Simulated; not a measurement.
Program: an electronic-structure code.

input.yaml

```yaml
crystal:
  periodic: [false, false, false]
  atoms:
    - { symbol: F, position_ang: [-1.27579, -0.276485, -2.23037] }
    - { symbol: B, position_ang: [-0.464309, -0.550835, -1.217753] }
    - { symbol: Si, position_ang: [0.810579, -1.930908, -0.478723] }
    - { symbol: C, position_ang: [0.745667, -0.440061, 0.747359] }
    - { symbol: "N", position_ang: [-0.231976, 0.288884, -0.101763] }
    - { symbol: Si, position_ang: [-0.881798, 1.872925, 0.327326] }
    - { symbol: H, position_ang: [2.150801, -2.168368, -1.098436] }
    - { symbol: H, position_ang: [0.311517, -3.221414, 0.088889] }
    - { symbol: H, position_ang: [1.689218, 0.11869, 0.869861] }
    - { symbol: H, position_ang: [0.34211, -0.662553, 1.749901] }
    - { symbol: H, position_ang: [-1.554721, 1.791413, 1.659059] }
    - { symbol: H, position_ang: [0.231017, 2.865517, 0.425493] }
    - { symbol: H, position_ang: [-1.851914, 2.278395, -0.725944] }
magnetization:
  spin_polarized: true
  initial_magnetization: 1
basis:
  gaussian: { orbitals: def2-SVP }
hamiltonian:
  xc: pbe0
  dispersion: d4
neb:
  order_check: false
  images: 7
  f_tol: 0.05
  max_iterations: 8
  optimiser: lbfgs
  climbing: true
  final_atoms:
    - { symbol: F, position_ang: [-2.00158387, -0.60732878, -1.5118809] }
    - { symbol: B, position_ang: [-0.78705433, -0.26512277, -1.01776236] }
    - { symbol: Si, position_ang: [0.83875498, -1.37766194, -0.51875788] }
    - { symbol: C, position_ang: [0.42050412, -0.41319185, 1.11157463] }
    - { symbol: "N", position_ang: [-0.69696819, 0.35711351, 0.50746197] }
    - { symbol: Si, position_ang: [-0.22975522, 1.65702942, -0.77593433] }
    - { symbol: H, position_ang: [2.18769131, -1.09437974, -1.09997289] }
    - { symbol: H, position_ang: [0.73871392, -2.85388452, -0.28179225] }
    - { symbol: H, position_ang: [1.1693156, 0.23341101, 1.59666598] }
    - { symbol: H, position_ang: [0.01817558, -1.11068061, 1.86308378] }
    - { symbol: H, position_ang: [1.12050562, 2.17190317, -0.39103609] }
    - { symbol: H, position_ang: [-1.50923221, 0.53758928, 1.09866357] }
    - { symbol: H, position_ang: [-1.24866631, 2.73040379, -0.56541422] }
  initial_path:
    images:
      - { positions_ang: [[-1.27579, -0.276485, -2.23037], [-0.464309, -0.550835, -1.217753], [0.810579, -1.930908, -0.478723], [0.745667, -0.440061, 0.747359], [-0.231976, 0.288884, -0.101763], [-0.881798, 1.872925, 0.327326], [2.150801, -2.168368, -1.098436], [0.311517, -3.221414, 0.088889], [1.689218, 0.11869, 0.869861], [0.34211, -0.662553, 1.749901], [-1.554721, 1.791413, 1.659059], [0.231017, 2.865517, 0.425493], [-1.851914, 2.278395, -0.725944]] }
      - { positions_ang: [[-1.30023424, -0.34026538, -2.24693776], [-0.51511836, -0.5497029, -1.18365253], [0.82811831, -1.82597535, -0.47102176], [0.67748026, -0.44941321, 0.80104528], [-0.36489687, 0.24284254, -0.00038037], [-0.80693183, 1.88257161, 0.27275857], [2.15838127, -1.8914918, -1.09409321], [0.40872263, -3.14955841, 0.00018948], [1.56787854, 0.15155052, 0.97777383], [0.27779168, -0.77534332, 1.77485958], [-1.30625928, 1.97924305, 1.60762335], [0.22688494, 2.37014806, 0.2894992], [-1.83141605, 2.3205946, -0.71276465]] }
      - { positions_ang: [[-1.32467849, -0.40404575, -2.26350553], [-0.56592772, -0.5485708, -1.14955207], [0.84565762, -1.72104271, -0.46332053], [0.60929352, -0.45876543, 0.85473156], [-0.49781774, 0.19680109, 0.10100226], [-0.73206566, 1.89221821, 0.21819114], [2.16596155, -1.6146156, -1.08975041], [0.50592826, -3.07770283, -0.08851004], [1.44653908, 0.18441105, 1.08568665], [0.21347336, -0.88813364, 1.79981815], [-1.05779756, 2.16707309, 1.5561877], [0.22275289, 1.87477911, 0.1535054], [-1.81091811, 2.3627942, -0.6995853]] }
      - { positions_ang: [[-1.34912273, -0.46782613, -2.28007329], [-0.61673708, -0.54743871, -1.1154516], [0.86319694, -1.61611006, -0.45561929], [0.54110678, -0.46811764, 0.90841785], [-0.6307386, 0.15075963, 0.20238489], [-0.6571995, 1.90186482, 0.16362371], [2.17354182, -1.3377394, -1.08540762], [0.60313389, -3.00584724, -0.17720956], [1.32519962, 0.21727157, 1.19359948], [0.14915504, -1.00092395, 1.82477673], [-0.80933584, 2.35490314, 1.50475205], [0.21862083, 1.37941017, 0.01751161], [-1.79042016, 2.4049938, -0.68640595]] }
      - { positions_ang: [[-1.37356697, -0.53160651, -2.29664105], [-0.66754644, -0.54630661, -1.08135114], [0.88073625, -1.51117741, -0.44791806], [0.47292004, -0.47746985, 0.96210413], [-0.76365947, 0.10471818, 0.30376751], [-0.58233333, 1.91151143, 0.10905628], [2.1811221, -1.06086321, -1.08106483], [0.70033952, -2.93399165, -0.26590908], [1.20386016, 0.2501321, 1.30151231], [0.08483672, -1.11371427, 1.84973531], [-0.56087412, 2.54273318, 1.4533164], [0.21448877, 0.88404123, -0.11848219], [-1.76992222, 2.4471934, -0.6732266]] }
      - { positions_ang: [[-1.5305712, -0.55053708, -2.10045101], [-0.69742341, -0.47601065, -1.06545394], [0.87024093, -1.47779854, -0.46562801], [0.45981606, -0.46140035, 0.99947175], [-0.74698665, 0.16781701, 0.35469113], [-0.4941888, 1.84789093, -0.11219137], [2.1827644, -1.06924234, -1.08579184], [0.70993312, -2.91396487, -0.26987987], [1.19522402, 0.24595183, 1.37530073], [0.06817143, -1.11295586, 1.85307243], [-0.14052919, 2.45002568, 0.99222828], [-0.21644147, 0.79742824, 0.18580425], [-1.63960824, 2.517996, -0.6462735]] }
      - { positions_ang: [[-1.68757542, -0.56946764, -1.90426098], [-0.72730039, -0.40571469, -1.04955675], [0.85974561, -1.44441967, -0.48333797], [0.44671208, -0.44533085, 1.03683938], [-0.73031383, 0.23091585, 0.40561474], [-0.40604427, 1.78427042, -0.33343903], [2.1844067, -1.07762147, -1.09051886], [0.71952672, -2.89393809, -0.27385066], [1.18658788, 0.24177155, 1.44908914], [0.05150615, -1.11219744, 1.85640954], [0.27981575, 2.35731818, 0.53114016], [-0.64737172, 0.71081525, 0.49009069], [-1.50929426, 2.5887986, -0.61932041]] }
      - { positions_ang: [[-1.84457965, -0.58839821, -1.70807094], [-0.75717736, -0.33541873, -1.03365955], [0.8492503, -1.41104081, -0.50104792], [0.4336081, -0.42926135, 1.07420701], [-0.71364101, 0.29401468, 0.45653836], [-0.31789975, 1.72064992, -0.55468668], [2.186049, -1.08600061, -1.09524588], [0.72912032, -2.8739113, -0.27782145], [1.17795174, 0.23759128, 1.52287756], [0.03484086, -1.11143902, 1.85974666], [0.70016068, 2.26461067, 0.07005203], [-1.07830196, 0.62420227, 0.79437713], [-1.37898029, 2.65960119, -0.59236732]] }
      - { positions_ang: [[-2.00158387, -0.60732878, -1.5118809], [-0.78705433, -0.26512277, -1.01776236], [0.83875498, -1.37766194, -0.51875788], [0.42050412, -0.41319185, 1.11157463], [-0.69696819, 0.35711351, 0.50746197], [-0.22975522, 1.65702942, -0.77593433], [2.18769131, -1.09437974, -1.09997289], [0.73871392, -2.85388452, -0.28179225], [1.1693156, 0.23341101, 1.59666598], [0.01817558, -1.11068061, 1.86308378], [1.12050562, 2.17190317, -0.39103609], [-1.50923221, 0.53758928, 1.09866357], [-1.24866631, 2.73040379, -0.56541422]] }
```

Command:

```bash
$ dft run input.yaml --threads 2 --pin off --max-ram 3072MiB --backend cpu --events-out ev --progress --plain --runs-dir out
```

Question: Does this input run?

Answer: The program refused the input.

```
Error: a molecule whose nuclei and cores have a total charge of 62 cannot have a net charge of 0 together with 1 unpaired electrons
```

The PBE0-D4/def2-SVP path search behind this (13 atoms in its input) lasted 0.03 s of wall time on 2 threads of Intel Xeon 6975P-C (Granite Rapids). The host was shared with other jobs. The program was a development build.
